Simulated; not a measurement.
Species: neutral cadmium. Configuration: [Kr] 4d10 5s2. All-electron calculation, scalar-relativistic Kohn-Sham, B86b exchange with PBE correlation, spin-polarised, spherical densities, point nucleus. Program: a radial shooting solver on a logarithmic mesh with Libxc functionals.

Radial electron density D(r) = 4 pi r^2 rho(r):

r (bohr),D(r) (e/bohr)
0.005649,22.07
0.006577,26.84
0.007656,32.18
0.008913,37.93
0.01038,43.87
0.01208,49.62
0.01406,54.75
0.0165,58.90
0.01921,61.18
0.02237,61.55
0.02604,60.11
0.03031,57.42
0.03529,54.58
0.04108,53.03
0.04821,54.25
0.05612,58.77
0.06534,65.81
0.07606,73.17
0.08855,77.82
0.1031,77.25
0.12,71.12
0.1408,61.61
0.1639,54.50
0.1909,53.09
0.2222,57.26
0.2587,62.42
0.3011,62.45
0.3506,54.28
0.4114,39.62
0.4789,26.42
0.5575,19.10
0.6491,18.06
0.7556,19.79
0.8797,20.27
1.024,17.94
1.202,13.52
1.399,9.237
1.629,5.928
1.896,3.750
2.207,2.412
2.57,1.574
2.992,1.012
3.511,0.5982
4.087,0.3300
4.758,0.1609
5.539,0.06742
6.448,0.02357
7.507,0.006651
8.739,0.001463
10.26,0.0002183

D(r) has 4 maxima, at r = 0.0213, 0.0944, 0.280, 0.838 bohr, and minima at 0.0421, 0.183, 0.619 bohr, inside which lie 2.01, 11.19, 29.00 electrons.

Cost: the run behind this took 0.24 s (wall time) on one thread (processor not recorded).
